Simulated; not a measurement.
Reactions of CH4BrFGe (`[CH3][GeH]([F])[Br]`).

Calculated with an electronic-structure code (gas phase, PBE0-D4/def2-TZVP geometries, no zero-point term in ΔE). CBS: MP2 limit from def2 TZ/QZ plus the TZ coupled-cluster correction, frozen cores. This one scheme is used for every species. For Br, Ge, Se outer-core shells are correlated without core-valence functions, which leaves a few kJ/mol of doubt a bond. Scalar relativity is left out up to krypton. Each species was taken in one conformer, which may not be the lowest.

Task: Order these by ΔE at CCSD(T)/CBS, lowest first. (Best estimate.)
A. `[CH3][GeH]([F])[Br]` → `FBr` + `[CH3][GeH]`
B. `[CH3][GeH]([F])[Br]` + `C[SiH2][O][GeH3]` → `[CH3][GeH]([CH3])[Br]` + `F[SiH2][O][GeH3]`
C. `[CH3][GeH]([F])[Br]` + `ClC(Br)Br` → `[CH3][GeH]([F])[Cl]` + `BrC(Br)Br`
D. `[CH3][GeH]([F])[Br]` + `FC(F)C(F)(F)F` → `[CH3][Ge]([F])([F])[Br]` + `FC(F)C(F)F`
E. `[CH3][GeH]([F])[Br]` + `CB(F)[SeH]` → `C[Se]B(C)F` + `[F][GeH2][Br]`
F. `[CH3][GeH]([F])[Br]` + `BN` → `B[NH][GeH]([CH3])[F]` + HBr

Result: D (-25.0 kcal/mol), B (-20.2 kcal/mol), C (+0.2 kcal/mol), E (+13.4 kcal/mol), F (+16.6 kcal/mol), A (+135.3 kcal/mol).

Largest T1 diagnostic: 0.012, for `BN`.

Wall-clock times of runs on species here: PBE0-D4/def2-TZVP vibrational analysis (17 runs), 3.5 s to 5.4 min each. They ran on 2 to 4 threads of various AMD EPYC and Arm Neoverse processors (where recorded). Some shared hosts; development build.
